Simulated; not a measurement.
The numbers below are computed, except where a source is named.
Cu, 29 electrons, occupied as [Ar] 3d10 4s1. Code: a radial shooting solver on a logarithmic mesh with Libxc functionals. Model: Dirac Kohn-Sham, BLYP, spin-unpolarised, spherical densities, finite nucleus; Fermi nuclear charge, rms radius 3.8823 fm.

Unscreened Slater integrals over Kohn-Sham orbitals (eV). Large and small components are both included.

F0(4s1/2,4s1/2): 8.4432
F0(4s1/2,3d5/2): 10.881
G2(4s1/2,3d5/2): 1.3732
F0(4s1/2,3d3/2): 10.897
G2(4s1/2,3d3/2): 1.3437
F0(4s1/2,3p3/2): 11.204
G1(4s1/2,3p3/2): 0.49276
F0(3d5/2,3d5/2): 24.939
F2(3d5/2,3d5/2): 10.960
F4(3d5/2,3d5/2): 6.7208
F0(3d5/2,3d3/2): 25.075
F2(3d5/2,3d3/2): 11.029
G2(3d5/2,3d3/2): 11.018
G4(3d5/2,3d3/2): 6.7582
F0(3d5/2,3p3/2): 28.275
F2(3d5/2,3p3/2): 12.885
G1(3d5/2,3p3/2): 15.901
G3(3d5/2,3p3/2): 9.5463
F0(3d3/2,3d3/2): 25.213
F2(3d3/2,3d3/2): 11.099
F0(3d3/2,3p3/2): 28.445
F2(3d3/2,3p3/2): 12.981
G1(3d3/2,3p3/2): 16.015
G3(3d3/2,3p3/2): 9.6180
F0(3p3/2,3p3/2): 32.722
F2(3p3/2,3p3/2): 16.272

Run time: the calculation behind this took 0.18 s of wall time on one thread (processor not recorded).
